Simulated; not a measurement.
Reaction (ligand exchange at the Si–C bond): `F[SiH2]C(F)[SiH3]` + `NBO` → `NBO[SiH2]F` + `FC[SiH3]`

Gas-phase electronic energies from the program, PBE0-D4/def2-TZVP geometries. CBS: MP2 limit from def2 TZ/QZ plus the TZ coupled-cluster correction, frozen cores. This one scheme is used for every species. DFT in def2-TZVPP. B3LYP here is the variant with VWN-RPA as its local correlation; programs differ in this. Each species was taken in one conformer, which may not be the lowest.

CCSD(T)/CBS gives -125.4 kJ/mol.

Problem. Another level gave -109.0 kJ/mol. Which?
A. B3LYP-D4/def2-TZVPP
B. CCSD/def2-TZVPP
C. PBE-D4/def2-TZVPP
D. PBE0/def2-TZVPP

Solution. C. PBE-D4 -109.0, B3LYP-D4 -124.2, CCSD/def2-TZVPP -129.6, PBE0 -118.6 kJ/mol.

Largest T1 diagnostic among the species: 0.012.

The D4 term adds +4.3 kJ/mol with B3LYP and +2.3 kJ/mol with PBE0; it sums over pairs of atoms, weighted by their polarisabilities, and B3LYP, whose exchange is more repulsive, gets the larger term. In def2-TZVPP, CCSD(T) changes the Hartree–Fock value by +22.1 kJ/mol (the triples alone add +3.1 kJ/mol) and MP2 changes it by +19.9 kJ/mol.

CCSD(T)/CBS has its own doubt, a few kJ/mol and more with outer-core shells, so smaller differences from it don't rank the levels.

Wall-clock times of runs on species here (7 to 11 atoms): PBE-D4/def2-TZVPP single point (4 runs), 1.5 to 2.7 s each; CCSD(T)/def2-TZVPP single point (4 runs), 18 s to 3.3 min each. They ran on 2 to 4 threads of Arm Neoverse V1 or Arm Neoverse V2 (where recorded). Some hosts were shared, and the program was a development build.
